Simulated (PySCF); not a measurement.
LaO, doublet, geometry from GFN2-xTB (such geometries of metal compounds can be far from the true shape) (core potentials on La).

PySCF was given this input:
```python
from pyscf import gto, scf, dft

mol = gto.M(
    atom='''
La   -0.00000000   -0.00000000   -0.24883547
O     0.00000000    0.00000000    1.77295270
''',
    basis='lanl2dz',
    ecp={'La': 'lanl2dz'},
    spin=1,
    verbose=4,
)

mf = dft.UKS(mol)
mf.xc = 'r2scan'
mf = mf.density_fit(auxbasis='def2-universal-jkfit')
mf.kernel()
```

### Question
What does this run give for the number of basis functions, nuclear repulsion energy, HOMO energy, <S^2>, total energy?

### Answer

```yaml
number_of_basis_functions: 31
nuclear_repulsion_energy: 23.0329 Eh
HOMO energy: -3.76 eV
"<S^2>": 0.754
total_energy: -106.4359 Eh
```

These values belong to the state on which the SCF converged, which isn't shown to be the lowest.
